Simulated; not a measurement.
Program: an electronic-structure code.

The input (input.yaml):

```yaml
crystal:
  periodic: [false, false, false]
  atoms:
    - { symbol: B, position_ang: [-0.9054, -0.2027, 0.2999] }
    - { symbol: O, position_ang: [-1.214, 1.3173, -0.5108] }
    - { symbol: O, position_ang: [-0.9099, -1.209, -0.6206] }
    - { symbol: O, position_ang: [-1.5486, -0.3075, 1.486] }
    - { symbol: H, position_ang: [0.009, 1.328, -0.1437] }
    - { symbol: O, position_ang: [0.7002, 0.4681, 0.4998] }
    - { symbol: C, position_ang: [1.7684, -0.1298, -0.1939] }
    - { symbol: H, position_ang: [-1.2408, 1.1243, -1.4474] }
    - { symbol: H, position_ang: [-1.3649, -1.9884, -0.3071] }
    - { symbol: H, position_ang: [-1.4652, 0.4597, 2.046] }
    - { symbol: H, position_ang: [2.5652, -0.3461, 0.5221] }
    - { symbol: H, position_ang: [1.4488, -1.06, -0.6701] }
    - { symbol: H, position_ang: [2.1573, 0.5461, -0.9601] }
magnetization:
  spin_polarized: true
basis:
  gaussian: { orbitals: STO-3G }
hamiltonian:
  xc: b3lyp
  dispersion: d4
md:
  timestep: 0.5
  n_steps: 25
  ensemble: nve
  temperature: 1000.0
  initial_velocities: maxwell_boltzmann
  seed: 230613
  masses: [{ species: B, mass: 0.0 }]
```

Command:

```bash
$ dft run input.yaml --threads 1 --pin off --max-ram 2048MiB --backend cpu --events-out ev --progress --plain --runs-dir out
```

Task: What happens when this is run?

Result: The program refused the input.

```
Error: invalid value for `md.masses[].mass`: must be finite and > 0; got 0 u
```

Cost: the B3LYP-D4/STO-3G dynamics run behind this (13 atoms in its input) lasted 0.02 s of wall time on one thread of Intel Xeon Platinum 8488C (Sapphire Rapids). The host was shared, and the program was a development build.
